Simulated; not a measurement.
Cost and result for the atomization energy of C$_{2}$H$_{8}$O$_{2}$Si, SMILES `CO[SiH2]OC` (13 atoms, 12 bonds).

Cartesian coordinates in Å:
```
C -1.7897 -0.1236 1.9278
O -0.8134 -0.6306 1.0502
Si -0.0348 0.2867 -0.0499
O 0.9803 -0.7368 -0.8114
C 1.8461 -0.3392 -1.8471
H -2.6528 0.2772 1.3837
H -2.1330 -0.9417 2.5628
H -1.3849 0.6664 2.5710
H 0.7214 1.3858 0.6176
H -0.9987 0.8913 -1.0148
H 2.5683 0.4107 -1.5043
H 2.3970 -1.2181 -2.1851
H 1.2944 0.0719 -2.7005
```

The species carries charge 0 and has multiplicity 1. The structure was optimised at the PBE0-D4/def2-TZVP level. It is one conformer, not always the lowest. Program: an electronic-structure code. All runs use 2 threads of an AMD EPYC 7R13 on a shared host and a share of an NVIDIA H100 80 GB. Times are those of one run each, without the atoms' runs, and a repeat can differ threefold. Electronic energies, without spin–orbit coupling; frozen cores. CCSD(T)/CBS adds CCSD(T) − MP2 in def2-TZVPP to the MP2 limit, and its time is that of the two runs behind it. T1 = 0.011. B3LYP takes the VWN-RPA correlation (the form of Gaussian; ORCA's B3LYP/G).

CCSD(T)/CBS is a level of theory with its own doubt, some kJ/mol a heavy atom from the limit and from the frozen cores, so smaller differences don't rank the functionals.

```
                             level  functions  wall time
                PBE0-D4/def2-TZVPP        278        9 s
r2SCAN-D4/def2-TZVPP (with forces)        278       10 s
 B3LYP-D4/def2-TZVPP (with forces)        278       11 s
                 B2PLYP/def2-TZVPP        278       13 s
                ωB97X-V/def2-TZVPP        278       14 s
                CCSD(T)/def2-TZVPP        278       16 s
  ωB97M-V/def2-TZVPP (with forces)        278       18 s
                    MP2/def2-QZVPP        538       18 s
   PBE-D4/def2-TZVPP (with forces)        278       24 s
                 CCSD(T)/CBS(def2)          –       34 s
```

(1) What atomization energy does each give, and how far from CCSD(T)/CBS? (An estimate is asked.)

Results:

(1) The program gave:
```csv
level,atomization (kcal/mol),difference from CCSD(T)/CBS,per bond
PBE0-D4/def2-TZVPP,1159.5,-9.4,-0.8
r2SCAN-D4/def2-TZVPP (with forces),1166.5,-2.4,-0.2
B3LYP-D4/def2-TZVPP (with forces),1165.4,-3.5,-0.3
B2PLYP/def2-TZVPP,1154.7,-14.2,-1.2
ωB97X-V/def2-TZVPP,1169.2,0.3,0.0
CCSD(T)/def2-TZVPP,1138.9,-30.0,-2.5
ωB97M-V/def2-TZVPP (with forces),1168.9,0.0,0.0
MP2/def2-QZVPP,1172.6,3.7,0.3
PBE-D4/def2-TZVPP (with forces),1178.0,9.1,0.8
CCSD(T)/CBS(def2),1168.9,0.0,0.0
```

From PBE to PBE0 (25 % exact exchange), in def2-TZVPP and without D4, the atomization energy moves by −17.6 kcal/mol: exact exchange takes away binding that semilocal exchange gives to molecules. In def2-TZVPP, CCSD(T) changes the Hartree–Fock value by +280.9 kcal/mol (the triples alone add +14.2 kcal/mol) and MP2 changes it by +296.6 kcal/mol; breaking electron pairs costs correlation energy, which Hartree–Fock lacks. The D4 term adds +8.4 kcal/mol with B3LYP and +4.4 kcal/mol with PBE0; it sums over pairs of atoms, weighted by their polarisabilities, and B3LYP, whose exchange is more repulsive, gets the larger term.
